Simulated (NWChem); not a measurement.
Species: BNH4OF2; SMILES of its parts N.OB(F)F

```xyz
9

B     -0.0523    -0.1971     0.0011
F      0.5489    -0.6994     1.1431
F      0.5243    -0.7048    -1.1513
O     -1.4657    -0.0922     0.0158
H     -1.8646    -0.9726     0.0173
N      0.3931     1.4312    -0.0071
H      0.0082     1.8914    -0.8321
H      1.4084     1.5279    -0.0170
H      0.0241     1.8953     0.8230
```
Atoms are numbered in this order, from 1.

Computed with NWChem. All runs use the structure optimised with B3LYP/6-31G* (spherical d). Ions are spin-unrestricted doublets at the neutral geometry. Hybrids' shares of exact exchange are those that their runs print; pure functionals count as 0. The functionals differ in more than this share.

```
row                  share of exact exchange  ΔSCF ionisation energy minus −ε(HOMO) (eV)
-------------------  -----------------------  ------------------------------------------
PBE/def2-SVPD                           0.00                                        4.11
B3LYP/def2-SVPD                         0.20                                        3.06
PBE0/def2-SVPD                          0.25                                        2.75
BHandHLYP/def2-SVPD                     0.50                                    withheld
```

Q: Fit a straight line of the last column on the one before it, predict the withheld value, and compare with the run.

A: 
1. Means of the 3 shown rows: x = 0.150, y = 3.307. Slope Σ(x − x̄)(y − ȳ)/Σ(x − x̄)² = -0.1885/0.03500 = -5.386; intercept 4.115.
2. The shown rows scatter about the line by 0.017 (root mean square); the largest residual is +0.02, at B3LYP/def2-SVPD.
3. At x = 0.50 (BHandHLYP/def2-SVPD; beyond the shown range) the line gives 1.42.
4. The run gives 1.03, -0.39 from the line. The line crosses zero at a share of 0.76, outside the shown range.
